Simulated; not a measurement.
The numbers below are computed, except where a source is named.
Yb2+, configuration [Xe] 4f13 6s1 (not the ground configuration).

Level of theory: Dirac Kohn-Sham, BLYP, spin-unpolarised, spherical densities, finite nucleus; open shells are shared between the two j in proportion to 2j + 1; Fermi nuclear charge, rms radius 5.3108 fm (a radial shooting solver on a logarithmic mesh with Libxc functionals).

Energy parts (hartree):
| part | energy |
|---|---|
| total | -14074.2880 |
| kinetic | 15632.1986 |
| electron-nucleus | -34887.3575 |
| Hartree | 5475.5466 |
| exchange-correlation | -294.6757 |

Orbitals (lengths in bohr, moments of r in powers of bohr; <r^-3> diverges for s and p1/2):
orbital,occ.,eigenvalue (hartree),<r^-3>,<r^4>
1s1/2,2,-2248.344,-,7.559e-07
2s1/2,2,-381.4624,-,0.0001156
2p1/2,2,-363.9535,-,0.00007037
2p3/2,4,-325.4660,13470,0.00009807
3s1/2,2,-86.68499,-,0.004346
3p1/2,2,-78.94498,-,0.003876
3p3/2,4,-70.77753,2975,0.004961
3d3/2,4,-57.57901,509.4,0.003444
3d5/2,6,-55.79455,441.4,0.003715
4s1/2,2,-17.77388,-,0.1051
4p1/2,2,-14.63950,-,0.1170
4p3/2,4,-12.78473,675.7,0.1504
4d3/2,4,-7.62344,99.70,0.2048
4d5/2,6,-7.28498,84.73,0.2223
4f5/2,5.57143,-1.00346,13.36,1.384
4f7/2,7.42857,-0.95219,12.72,1.538
5s1/2,2,-2.80071,-,3.771
5p1/2,2,-1.93008,-,6.248
5p3/2,4,-1.68773,86.54,8.513
6s1/2,1,-0.64260,-,165.5

The highest occupied level is 6s1/2 at -17.486 eV. The density falls to 0.001 e/bohr^3 at r = 4.07 bohr. Summed over all electrons, <r^2> = 43.43 bohr^2, which gives a Langevin (diamagnetic) susceptibility term of -34.4 x 10^-6 cm^3/mol. The electron density at the nucleus is 1.027e+06 e/bohr^3.

The calculation behind this took 0.18 s of wall time on one thread (processor not recorded).
